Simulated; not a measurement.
This singlet lies 5.06 eV below the relaxed triplet at the level composite: frozen-core CCSD(T) with HF/cc-pVQZ and the correlation energy extrapolated as X^-3 from cc-pVTZ and cc-pVQZ, plus CCSDT(Q) minus CCSD(T) in cc-pVDZ.

A geometry relaxed with B3LYP-D3(BJ)/def2-TZVP, charge 0, multiplicity 1:

```xyz
3

B     -0.0103    -0.0001     0.0000
O      1.1886     0.0072     0.0000
H     -1.1783    -0.0071     0.0000
```

**Question.** Write the SMILES of this molecule.

**Answer.** `B=O`
